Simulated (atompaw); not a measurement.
PBE PAW (atompaw) dataset for Ce (Z = 58), scalar-relativistic all-electron reference.

Input for atompaw 4.2.0.5:

```
Ce 58
GGA-PBE scalarrelativistic loggrid 2001 logderivrange -5 5 251
6 6 5 4 0 0
6 0 1.5
6 1 0.5
5 2 1
4 3 1
0 0 0
c
c
c
c
v
v
c
c
c
v
v
c
c
v
c
2
2.70 1.95 1.80 2.50
n
n
y
4
n
custom rrkj gramschmidtortho sinc
3 1 troulliermartins
2.70
2.60
2.70
2.65
2.70
2.70
PWSCFOUT
UPFDX 0.0125d0 UPFXMIN -7.d0 UPFZMESH 58.d0
END
```

Command:

```bash
atompaw < Ce.input > Ce.log
```

Resulting log (summary file):

```
[... start of the log left out ...]
   Valence                  :     -471.29842393150733

 PAW parameters:
       lmax =            2
         rc =    2.7017508043038609
        irc =         1497
   rc_shape =    1.9566012136450057
    rc_vloc =    1.8049542081826282
    rc_core =    2.5091659647512641
   Vloc: Norm-conserving Troullier-Martins with l= 3;e=   1.0000E+00
   Projector type: RRKJ pseudization + Gram-Schmidt ortho.
   Sinc^2 compensation charge shape zeroed at   1.9566E+00

 Number of basis functions     6
 No.   n  nodes  l      Energy         Cp coeff         Occ
  1    5    4    0   -0.3025942E+01  0.1000000E+01  0.2000000E+01
  2    6    5    0   -0.2991289E+00  0.4300331E+01  0.1500000E+01
  3    5    3    1   -0.1749090E+01  0.1000000E+01  0.6000000E+01
  4    6    4    1   -0.1189799E+00  0.6880877E-01  0.5000000E+00
  5    5    2    2   -0.2587326E+00  0.1000000E+01  0.1000000E+01
  6  999    3    2    0.4000000E+01 -0.1132724E+00  0.0000000E+00

 Eigenvalues of overlap operator (in the basis of projectors):
    1       -1.43274559E+03
    2       -3.05103240E+00
    3       -2.45205357E+00
    4        1.25820262E+01
    5        2.82674749E+01
    6        1.37607196E+02

The overlap operator has at least one negative eigenvalue!
It might be not positive definite...
Program is stopping.
This probably means that your projectors are too similar
or that your PAW basis is incomplete.
Advice: try to change your input parameters (f.i. : reference energies).
```

The run stopped because the overlap operator built from these waves and projectors is not positive definite.

The run took about 12 s on one core of a shared server CPU.
